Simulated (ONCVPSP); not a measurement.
# What the settings do to the ONCV potential of Fr (Z = 87)

Base potential:

* Element: Fr (Z = 87)
* Generator: ONCVPSP 4.0.1
* Type: optimised norm-conserving Vanderbilt (ONCV)
* Functional: PBE
* Relativity: scalar-relativistic
* Frozen core: [Xe] 4f14 5d10
* Valence charge: 9
* Reference configuration: 6s2 6p6 7s1
* Partial waves: 6s+7s: rc 3.35 bohr, ncon 3, nbas 6, qcut 3.7 1/bohr, 2 projectors; 6p: rc 2.85 bohr, ncon 4, nbas 8, qcut 4.8 1/bohr, 2 projectors, debl 2.5 Ha; d scattering state at 0.09 Ha: rc 2.65 bohr, ncon 3, nbas 6, qcut 3.1 1/bohr, local
* Local potential: the d channel
* Core correction: Teter function, fcfact 4, rcfact 1.1

All-electron outer shells of the reference configuration (PBE, scalar-relativistic, ld1.x):

```tsv
shell	level (eV)	outermost node (bohr)	outermost maximum (bohr)
6s	-28.45	0.88	1.58
6p	-12.21	1.01	1.93
7s	-2.17	2.12	4.58
```

Cutoffs, loose and tight: the cutoffs (Ha) at which the residual kinetic energy of the hardest occupied pseudo-wave falls to 1 and 0.1 mHa per electron. They do not see the model core or the augmentation charge, which bear on the density cutoff. Test errors are all-electron minus pseudo excitation energies from the reference, over the configurations 6s2 6p6 7s0; 6s2 6p6 7s0.5; 6s2 6p6 7s0 7p1; 6s2 6p5 7s1. A dash means not determined; rows that change the core or the reference have their own tests.

```csv
change,outcome,"cutoff, loose","cutoff, tight",bound ghosts,GHOST(+) flags above zero,largest test error (meV)
base,generated,6.7 Ha,8.6 Ha,none,none,-16
"core correction Teter function, fcfact 1.6, rcfact 1.1",generated,6.7 Ha,8.6 Ha,none,none,-17
"core correction Teter function, fcfact 2.5, rcfact 1.1",generated,6.7 Ha,8.6 Ha,none,none,-16
"core correction Teter function, fcfact 3.4, rcfact 1.1",generated,6.7 Ha,8.6 Ha,none,none,-16
"core correction Teter function, fcfact 4.2, rcfact 1.1",generated,6.7 Ha,8.6 Ha,none,none,-16
"core correction Teter function, fcfact 5.2, rcfact 1.1",generated,6.7 Ha,8.6 Ha,none,none,-15
"core correction Teter function, fcfact 5.7, rcfact 1.1",generated,6.7 Ha,8.6 Ha,none,none,-15
"core correction Teter function, fcfact 6.9, rcfact 1.1",generated,6.7 Ha,8.6 Ha,none,none,-15
"core correction Teter function, fcfact 7.5, rcfact 1.1",generated,6.7 Ha,8.6 Ha,none,none,-15
```

Reading the sweep of the fcfact (base included, trends over the rows without a ghost): The loose cutoff stays near 6.7 Ha. The median size of the test errors (rows with all tests solved) stays near 0.4 meV.

Time and hardware: 9 timed runs behind this took 4.3 to 4.6 s of wall time each (median 4.5 s), on one thread (processor not recorded).
